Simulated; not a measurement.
Reactions of CH7BNP, SMILES `CB(N)P`.

Calculated with an electronic-structure code (gas phase, PBE0-D4/def2-TZVP geometries, no zero-point term in ΔE). CCSD(T)/CBS adds triple-zeta CCSD(T) − MP2 to the extrapolated MP2 energy (def2 sets, frozen cores). This one scheme is used for every species. DFT in def2-TZVPP. B3LYP here is the variant with VWN-RPA as its local correlation; programs differ in this. Scalar relativity is left out up to krypton. One conformer a species, not always the lowest.

```json
{"reaction": "`CB(N)P` + `C[NH][ZnH]` → `P[NH][ZnH]` + `CB(C)N`", "B3LYP-D4 (kcal/mol)": "-15.5", "CCSD(T)/CBS(def2) (kcal/mol)": "-15.9"}
{"reaction": "`CB(N)P` + `O[SiH3]` → `CB(N)O[SiH3]` + PH₃", "B3LYP-D4 (kcal/mol)": "-27.0", "CCSD(T)/CBS(def2) (kcal/mol)": "-25.7"}
{"reaction": "`CB(N)P` + `NCS` → `NCSP` + `CBN`", "B3LYP-D4 (kcal/mol)": "-5.1", "CCSD(T)/CBS(def2) (kcal/mol)": "-3.5"}
{"reaction": "`CB(N)P` + `C[SiH2]O` → `C[SiH](O)P` + `CBN`", "B3LYP-D4 (kcal/mol)": "-3.4", "CCSD(T)/CBS(def2) (kcal/mol)": "-3.0"}
{"reaction": "`CB(N)P` + `N=C(O)O` → `OC(O)=NP` + `CBN`", "B3LYP-D4 (kcal/mol)": "4.8", "CCSD(T)/CBS(def2) (kcal/mol)": "6.1"}
{"reaction": "`CB(N)P` + H₂ → `CBN` + PH₃", "B3LYP-D4 (kcal/mol)": "-2.7", "CCSD(T)/CBS(def2) (kcal/mol)": "-1.9"}
{"reaction": "`CB(N)P` + `O[SiH2]F` → `F[SiH2]OP` + `CBN`", "B3LYP-D4 (kcal/mol)": "4.8", "CCSD(T)/CBS(def2) (kcal/mol)": "6.6"}
{"reaction": "`CB(N)P` + `C[S][Al]([NH2])[F]` → `CSB(C)N` + `[NH2][Al]([F])[PH2]`", "B3LYP-D4 (kcal/mol)": "0.3", "CCSD(T)/CBS(def2) (kcal/mol)": "0.2"}
```

Largest T1 diagnostic: 0.016, for `P[NH][ZnH]`.

Wall-clock times of runs on species here (2 to 13 atoms): PBE0-D4/def2-TZVPP single point (20 runs), 0.05 to 4.5 s each; B3LYP-D4/def2-TZVPP single point (20 runs), 0.1 to 7 s each; CCSD(T)/def2-TZVPP single point (18 runs), 0.1 s to 7.6 min each; PBE0-D4/def2-TZVP vibrational analysis (17 runs), 0.15 s to 3.4 min each. They ran on 2 to 4 threads of various Arm Neoverse and Intel Xeon processors (where recorded). Some hosts were shared with other jobs. The program was a development build.
